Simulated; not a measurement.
**Molecular dynamics of BCl₂FH₃N**

Input:

```yaml
crystal:
  periodic: [false, false, false]
  atoms:
    - { symbol: B, position_ang: [-0.039782, 0.345075, -0.124837] }
    - { symbol: F, position_ang: [0.114507, -0.285383, 1.407419] }
    - { symbol: Cl, position_ang: [1.502263, 0.17047, -1.003747] }
    - { symbol: "N", position_ang: [-1.267166, -0.045467, -0.707958] }
    - { symbol: H, position_ang: [-2.165428, 0.138085, -0.261956] }
    - { symbol: H, position_ang: [-1.329971, -0.187939, -1.71483] }
    - { symbol: Cl, position_ang: [-0.095204, 2.199231, 0.916728] }
    - { symbol: H, position_ang: [0.093883, 0.780228, 1.70578] }
basis:
  gaussian: { orbitals: def2-SVP }
hamiltonian:
  xc: revpbe
md:
  timestep: 0.5
  n_steps: 200
  ensemble: nve
  temperature: 100.0
  initial_velocities: maxwell_boltzmann
  seed: 4201
```

Launched with:

```bash
$ dft run input.yaml --threads 2 --pin off --max-ram 3072MiB --backend cpu --events-out ev --progress --plain --runs-dir out
```

It starts at the highest image of a converged band. Of that band: The profile has 2 maxima (images 6, 9) with wells between them (image 7): this band takes more than one step, which may be the mechanism or a detour left from its start path. A vibrational analysis at the climbing image gives one clearly imaginary mode, 569i cm⁻¹: a first-order saddle point.

Output, in part (one step line in 7, the closing report, with atoms numbered from 0):

```
md step     0: t =     0.00 fs  T =   100.0 K  F+E_penalty+E_count = -29962.37662754 eV  E_kin = 0.077556 eV  conserved = -29962.29907154 eV  (27 SCF iters)
md step     7: t =     3.50 fs  T =    75.4 K  F+E_penalty+E_count = -29962.35735043 eV  E_kin = 0.058439 eV  conserved = -29962.29891158 eV  (30 SCF iters)
md step    14: t =     7.00 fs  T =    53.9 K  F+E_penalty+E_count = -29962.34063649 eV  E_kin = 0.041834 eV  conserved = -29962.29880274 eV  (30 SCF iters)
md step    21: t =    10.50 fs  T =    69.8 K  F+E_penalty+E_count = -29962.35304739 eV  E_kin = 0.054107 eV  conserved = -29962.29894030 eV  (30 SCF iters)
md step    28: t =    14.00 fs  T =    85.2 K  F+E_penalty+E_count = -29962.36507723 eV  E_kin = 0.066059 eV  conserved = -29962.29901795 eV  (30 SCF iters)
md step    35: t =    17.50 fs  T =    92.9 K  F+E_penalty+E_count = -29962.37098369 eV  E_kin = 0.072055 eV  conserved = -29962.29892819 eV  (30 SCF iters)
md step    42: t =    21.00 fs  T =   106.7 K  F+E_penalty+E_count = -29962.38160752 eV  E_kin = 0.082778 eV  conserved = -29962.29882939 eV  (30 SCF iters)
md step    49: t =    24.50 fs  T =   152.9 K  F+E_penalty+E_count = -29962.41754157 eV  E_kin = 0.118585 eV  conserved = -29962.29895646 eV  (29 SCF iters)
md step    56: t =    28.00 fs  T =   211.9 K  F+E_penalty+E_count = -29962.46326918 eV  E_kin = 0.164305 eV  conserved = -29962.29896419 eV  (29 SCF iters)
md step    63: t =    31.50 fs  T =   291.4 K  F+E_penalty+E_count = -29962.52496040 eV  E_kin = 0.226016 eV  conserved = -29962.29894406 eV  (27 SCF iters)
md step    70: t =    35.00 fs  T =   377.4 K  F+E_penalty+E_count = -29962.59161529 eV  E_kin = 0.292712 eV  conserved = -29962.29890284 eV  (28 SCF iters)
md step    77: t =    38.50 fs  T =   463.6 K  F+E_penalty+E_count = -29962.65843525 eV  E_kin = 0.359526 eV  conserved = -29962.29890876 eV  (28 SCF iters)
md step    84: t =    42.00 fs  T =   566.6 K  F+E_penalty+E_count = -29962.73839964 eV  E_kin = 0.439407 eV  conserved = -29962.29899241 eV  (28 SCF iters)
md step    91: t =    45.50 fs  T =   680.4 K  F+E_penalty+E_count = -29962.82672874 eV  E_kin = 0.527704 eV  conserved = -29962.29902514 eV  (28 SCF iters)
md step    98: t =    49.00 fs  T =   780.5 K  F+E_penalty+E_count = -29962.90437223 eV  E_kin = 0.605354 eV  conserved = -29962.29901870 eV  (28 SCF iters)
md step   105: t =    52.50 fs  T =   852.0 K  F+E_penalty+E_count = -29962.95983391 eV  E_kin = 0.660767 eV  conserved = -29962.29906685 eV  (28 SCF iters)
md step   112: t =    56.00 fs  T =   850.1 K  F+E_penalty+E_count = -29962.95828757 eV  E_kin = 0.659315 eV  conserved = -29962.29897227 eV  (28 SCF iters)
md step   119: t =    59.50 fs  T =   822.9 K  F+E_penalty+E_count = -29962.93707687 eV  E_kin = 0.638211 eV  conserved = -29962.29886544 eV  (29 SCF iters)
md step   126: t =    63.00 fs  T =   859.8 K  F+E_penalty+E_count = -29962.96584315 eV  E_kin = 0.666850 eV  conserved = -29962.29899352 eV  (29 SCF iters)
md step   133: t =    66.50 fs  T =   905.2 K  F+E_penalty+E_count = -29963.00112959 eV  E_kin = 0.702034 eV  conserved = -29962.29909539 eV  (29 SCF iters)
md step   140: t =    70.00 fs  T =   924.3 K  F+E_penalty+E_count = -29963.01586392 eV  E_kin = 0.716866 eV  conserved = -29962.29899822 eV  (28 SCF iters)
md step   147: t =    73.50 fs  T =   947.1 K  F+E_penalty+E_count = -29963.03346464 eV  E_kin = 0.734557 eV  conserved = -29962.29890807 eV  (28 SCF iters)
md step   154: t =    77.00 fs  T =   973.0 K  F+E_penalty+E_count = -29963.05353796 eV  E_kin = 0.754616 eV  conserved = -29962.29892242 eV  (29 SCF iters)
md step   161: t =    80.50 fs  T =  1021.8 K  F+E_penalty+E_count = -29963.09154046 eV  E_kin = 0.792494 eV  conserved = -29962.29904668 eV  (29 SCF iters)
md step   168: t =    84.00 fs  T =  1035.9 K  F+E_penalty+E_count = -29963.10248422 eV  E_kin = 0.803375 eV  conserved = -29962.29910931 eV  (29 SCF iters)
md step   175: t =    87.50 fs  T =   976.8 K  F+E_penalty+E_count = -29963.05656393 eV  E_kin = 0.757537 eV  conserved = -29962.29902689 eV  (28 SCF iters)
md step   182: t =    91.00 fs  T =   907.3 K  F+E_penalty+E_count = -29963.00257770 eV  E_kin = 0.703646 eV  conserved = -29962.29893210 eV  (28 SCF iters)
md step   189: t =    94.50 fs  T =   868.5 K  F+E_penalty+E_count = -29962.97248482 eV  E_kin = 0.673587 eV  conserved = -29962.29889832 eV  (29 SCF iters)
md step   196: t =    98.00 fs  T =   860.7 K  F+E_penalty+E_count = -29962.96642532 eV  E_kin = 0.667504 eV  conserved = -29962.29892182 eV  (30 SCF iters)
md step   200: t =   100.00 fs  T =   865.6 K  F+E_penalty+E_count = -29962.97043441 eV  E_kin = 0.671360 eV  conserved = -29962.29907459 eV  (28 SCF iters)
Total energy: -29962.97046865 eV, -1101.1188550920 hartree
Atom 0 at    -0.092769     0.865461    -0.470743 Å, force     0.374037     0.411129    -0.263135 eV/Å
Atom 1 at     0.251337    -1.192896     2.449726 Å, force    -0.092949    -0.292516     0.008701 eV/Å
Atom 2 at     1.511860     0.259881    -1.076048 Å, force    -0.788585     0.267240     0.267829 eV/Å
Atom 3 at    -1.311809     0.338152    -0.918819 Å, force     0.547230    -0.262191    -0.351700 eV/Å
Atom 4 at    -2.200748     0.573504    -0.490793 Å, force    -0.246553     0.203634    -0.072439 eV/Å
Atom 5 at    -1.356734    -0.195455    -1.791930 Å, force    -0.097657    -0.239754     0.330282 eV/Å
Atom 6 at    -0.148824     2.306365     0.618605 Å, force     0.201146    -0.502330     0.122982 eV/Å
Atom 7 at     0.313873    -0.366871     2.033683 Å, force     0.103330     0.414787    -0.042520 eV/Å
Dipole moment:    -0.525909     0.109033    -0.436626 e Å
```

The run went to its last step. The conserved energy stayed within 0.034 meV per atom of its start (net change -0.00037 meV per atom), so the integration is sound. The kinetic energy rose, since the run started high on the potential surface and went downhill. It ends in pieces (BCl2H2N + FH), so much of that is their flight and rotation, not heat. A run of 0.1 ps of so small a system gives no equilibrium averages. The orbitals stay closed-shell, which can raise the energy where a bond breaks towards radicals; this wasn't checked here.

Between its relaxed ends the band would form B1–Cl7, F2–H8 and break B1–F2, Cl7–H8. These pairs go: B1–Cl7 2.13 → 1.81 Å, F2–H8 1.11 → 0.93 Å, B1–F2 1.66 → 3.59 Å, Cl7–H8 1.63 → 3.06 Å. In the last frame they stand as after the step (other bonds may differ from the relaxed reactants and products). It ends as BCl2H2N + FH. Pairs count as bonded within 1.25 times the sum of covalent radii (0.12 Å more for H–H).

Last frame:

```xyz
8
Properties=species:S:1:pos:R:3
B -0.093 0.866 -0.471
F 0.251 -1.193 2.450
Cl 1.512 0.260 -1.076
N -1.312 0.338 -0.919
H -2.201 0.574 -0.491
H -1.357 -0.196 -1.792
Cl -0.149 2.306 0.619
H 0.314 -0.367 2.034
```

Run time: 120 s on 2 threads of AMD EPYC 9R45 96-Core Processor (Zen 5), on a shared host, peak memory 0.14 GiB.
